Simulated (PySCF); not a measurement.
**Orbital energies and ionisation energy**

C5H13PS2.
Cartesian coordinates in Å at the PBE0-D3(BJ)/def2-SVP level; atoms count from 1:
```
atom  x, y, z in Å
C1    -2.507    1.280   -0.482
C2    -2.458    0.021    0.370
C3    -1.050   -0.406    0.768
P4     0.023   -0.805   -0.659
S5    -0.730   -2.018   -1.982
C6     1.595   -1.388    0.095
S7     2.429   -0.186    1.157
C8     3.300    0.795   -0.084
H9    -3.546    1.590   -0.666
H10   -1.988    2.123    0.004
H11   -2.043    1.112   -1.467
H12   -3.045    0.164    1.292
H13   -2.928   -0.812   -0.179
H14   -1.082   -1.325    1.377
H15   -0.525    0.366    1.357
H16    0.404    0.482   -1.140
H17    1.347   -2.269    0.708
H18    2.251   -1.736   -0.719
H19    3.851    1.571    0.465
H20    2.611    1.287   -0.786
H21    4.020    0.177   -0.641
```

Level: wB97X-D/def2-SVPD (PySCF). Frontier orbitals with their largest atomic shares (Löwdin; up to four atoms above 4 %):

```csv
orbital,ε (eV),main atoms
HOMO−3,-11.07,"S5 21 %, S7 21 %, P4 10 %, C3 8 %"
HOMO−2,-9.01,"S7 53 %, S5 17 %, C8 8 %, C6 8 %"
HOMO−1,-8.36,"S5 73 %, P4 16 %"
HOMO,-8.21,?
LUMO,1.60,"S7 40 %, S5 10 %, C8 10 %, H16 8 %"
LUMO+1,1.96,"S7 42 %, S5 14 %, P4 10 %, C6 7 %"
LUMO+2,2.07,"S7 41 %, H17 8 %, C6 8 %, C8 8 %"
```

Question: What vertical ionisation energy does ΔSCF give, and how far is −ε(HOMO) from it?

Answer: ΔSCF: 8.37 eV (807 kJ/mol; threshold wavelength 148 nm); ⟨S²⟩ of the doublet left behind is 0.761, against 0.75 for a pure doublet. −ε(HOMO) is 8.21 eV, 0.16 eV below it. For the exact functional −ε(HOMO) would equal the first vertical ionisation energy; wB97X-D (range-separated hybrid) comes within 0.16 eV of that here. Holes in the HOMO−1 and HOMO−2 were tried too where these lie within 1.2 eV of the HOMO; the lowest converged state counts.

Question: On which atoms does the HOMO lie?

Answer: S5 (sulfur bonded to P) 58 %, S7 (sulfide sulfur) 16 %, P4 (phosphorus bonded to 2 C, S and H) 11 %, C6 (sp3 carbon bound to sulfur) 6 %, so more than half of it is on one atom. The HOMO−1 lies 0.15 eV lower.

Question: Shift the occupied levels rigidly so that −ε(HOMO) equals the ΔSCF value. What binding energies result?

Answer: The shift is +0.16 eV: HOMO 8.37, HOMO−1 8.52, HOMO−2 9.17, HOMO−3 11.23 eV. A rigid shift is only a rough guide to the deeper ionisations.

Question: What total energies stand behind the ΔSCF value?

Answer: E(N) = -1335.57304 Eh and E(N − 1) = -1335.26552 Eh at the same geometry, 0.30752 Eh apart.

The structure is a single PBE0-D3(BJ)/def2-SVP conformer in the gas phase; no vibrational or solvent corrections.

The pairwise dispersion term of wB97X-D wasn't added to the energies; at a given geometry it leaves orbitals and properties as they are.

Time and hardware: the TDDFT wB97X-D/def2-SVPD run behind this (21 atoms in its input) needed 8.6 min on one thread of Arm Neoverse V2, with a peak memory of 1.3 GiB. The host was shared with other jobs, which can slow a run.
